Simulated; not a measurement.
Results of a calculation; reference values are marked as such.
La XVII, configuration [Kr] 4d5 (the NIST ground configuration). Code: a radial shooting solver on a logarithmic mesh with Libxc functionals. Model: Dirac Kohn-Sham, PBE, spin-unpolarised, spherical densities, point nucleus; open shells fill j = l - 1/2 first.

Normalised radial functions P(r) = r R(r) (large component), r in bohr:

r           4p1/2    4d5/2
0.00165    0.0092   0.0000
0.00186    0.0107   0.0000
0.002114   0.0127   0.0000
0.002384   0.0149   0.0000
0.002709   0.0178   0.0001
0.003079   0.0212   0.0001
0.003472   0.0250   0.0001
0.003946   0.0300   0.0002
0.004449   0.0356   0.0003
0.005056   0.0428   0.0004
0.005701   0.0510   0.0006
0.006479   0.0614   0.0009
0.007306   0.0731   0.0012
0.008303   0.0880   0.0017
0.009437   0.1057   0.0025
0.01064    0.1254   0.0035
0.01209    0.1500   0.0049
0.01363    0.1767   0.0068
0.0155     0.2096   0.0097
0.01747    0.2445   0.0133
0.01986    0.2860   0.0186
0.02239    0.3287   0.0254
0.02545    0.3771   0.0352
0.02892    0.4270   0.0484
0.03261    0.4729   0.0647
0.03706    0.5175   0.0874
0.04179    0.5512   0.1148
0.0475     0.5731   0.1518
0.05355    0.5746   0.1950
0.06086    0.5492   0.2511
0.06862    0.4939   0.3134
0.07799    0.3963   0.3899
0.08864    0.2563   0.4747
0.09995    0.0887   0.5583
0.1136    -0.1207   0.6457
0.1281    -0.3316   0.7182
0.1456    -0.5491   0.7743
0.1641    -0.7195   0.7952
0.1865    -0.8334   0.7701
0.2103    -0.8491   0.6910
0.239     -0.7471   0.5390
0.2717    -0.5162   0.3160
0.3063    -0.1959   0.0502
0.3482     0.2203  -0.2750
0.3925     0.6305  -0.5923
0.4461     1.0260  -0.9083
0.503      1.3029  -1.1488
0.5717     1.4544  -1.3127
0.6446     1.4476  -1.3601
0.7326     1.2991  -1.2950
0.8327     1.0513  -1.1298
0.9388     0.7834  -0.9166
1.067      0.5144  -0.6694
1.203      0.3115  -0.4549
1.367      0.1608  -0.2702
1.542      0.0757  -0.1477
1.752      0.0289  -0.0675
1.976      0.0099  -0.0280
2.245      0.0026  -0.0092

4p1/2: eigenvalue -529.32 eV, 2 radial nodes at r = 0.106, 0.326 bohr, <r> = 0.640 bohr, 90 % of the charge inside 0.921 bohr. 4d5/2: eigenvalue -412.79 eV, 1 radial node at r = 0.313 bohr, <r> = 0.692 bohr, 90 % of the charge inside 1.02 bohr.

Run time: the run behind this needed 0.15 s on one thread (processor not recorded).
